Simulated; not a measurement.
The same substitution along the group B, Al, Ga, In.

Calculated with an electronic-structure code (gas phase, PBE0-D4/def2-TZVP geometries, no zero-point term in ΔE). CBS: MP2 limit from def2 TZ/QZ plus the TZ coupled-cluster correction, frozen cores. This one scheme is used for every species. DFT in def2-TZVPP. def2 core potentials past Kr. For Ga, In, Sn outer-core shells are correlated without core-valence functions, which leaves a few kJ/mol of doubt a bond. Scalar relativity is left out up to krypton. One conformer a species, not always the lowest.

```json
{"reaction": "`CB(N)O` + `C[O][Sn]([OH])([F])[F]` → `C[O][Sn]([F])([F])[O]C` + `NBO`", "PBE0-D4 (kJ/mol)": "105", "PBE-D4 (kJ/mol)": "101", "CCSD/CBS(def2) (kJ/mol)": "104", "B2PLYP (kJ/mol)": "100"}
{"reaction": "`[CH3][Al]([NH2])[OH]` + `C[O][Sn]([OH])([F])[F]` → `C[O][Sn]([F])([F])[O]C` + `[NH2][AlH][OH]`", "PBE0-D4 (kJ/mol)": "105", "PBE-D4 (kJ/mol)": "103", "CCSD/CBS(def2) (kJ/mol)": "105", "B2PLYP (kJ/mol)": "102"}
{"reaction": "`[CH3][Ga]([NH2])[OH]` + `C[O][Sn]([OH])([F])[F]` → `C[O][Sn]([F])([F])[O]C` + `[NH2][GaH][OH]`", "PBE0-D4 (kJ/mol)": "97", "PBE-D4 (kJ/mol)": "94", "CCSD/CBS(def2) (kJ/mol)": "101", "B2PLYP (kJ/mol)": "96"}
{"reaction": "`[CH3][In]([NH2])[OH]` + `C[O][Sn]([OH])([F])[F]` → `C[O][Sn]([F])([F])[O]C` + `[NH2][InH][OH]`", "PBE0-D4 (kJ/mol)": "84", "PBE-D4 (kJ/mol)": "83", "CCSD/CBS(def2) (kJ/mol)": "90", "B2PLYP (kJ/mol)": "86"}
```

Question: Give the CCSD(T)/CBS values in the same order. (An estimate is asked.)

Answer: Computed: 104, 105, 102, 91 kJ/mol.

Largest T1 diagnostic: 0.016, for `[NH2][InH][OH]`.

Wall times of runs on species here (7 to 13 atoms): PBE-D4/def2-TZVPP single point (10 runs), 1.5 to 6 s each on 2 to 4 threads, plus one NVIDIA H100 GPU for one of the runs; PBE0-D4/def2-TZVP vibrational analysis (10 runs), 55 s to 2.7 min each on 2 to 4 threads, plus one NVIDIA H100 GPU for 2 of the runs. They ran on various AMD EPYC, Arm Neoverse and Intel Xeon processors (where recorded). Some hosts and some GPUs were shared, so the times are rough. The program was a development build.
